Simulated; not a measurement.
Correlation energies from several functionals, in hartree. Species: Cl2+ [Ne] 3s2 3p3; Cn [Rn] 5f14 6d10 7s2. Method: non-relativistic Kohn-Sham, PBE, spin-polarised, spherical densities, point nucleus; computed with a radial shooting solver on a logarithmic mesh with Libxc functionals. Every spin shell is full or empty, so the densities are truly spherical. Functionals are evaluated on that one density, not self-consistently.

| functional | Cl2+ | Cn |
|---|---|---|
| PW92 | -1.1953 | -12.205 |
| PZ | -1.1892 | -12.223 |
| PBEsol | -0.65103 | -8.2425 |
| LYP | -0.60591 | -6.2578 |
| P86 | -0.63123 | -8.2945 |
| PW91 | -0.61245 | -7.9250 |
| AM05 | -1.0837 | -11.581 |
| SCAN | -0.55292 | -7.4755 |
| r2SCAN | -0.55830 | -7.4756 |
| B95 | -0.65499 | -9.2860 |
| Tao-Mo | -0.50802 | -7.2921 |

Of two timed runs behind this, the shorter took 0.14 s of wall time and the longer 0.4 s, on one thread (processor not recorded).
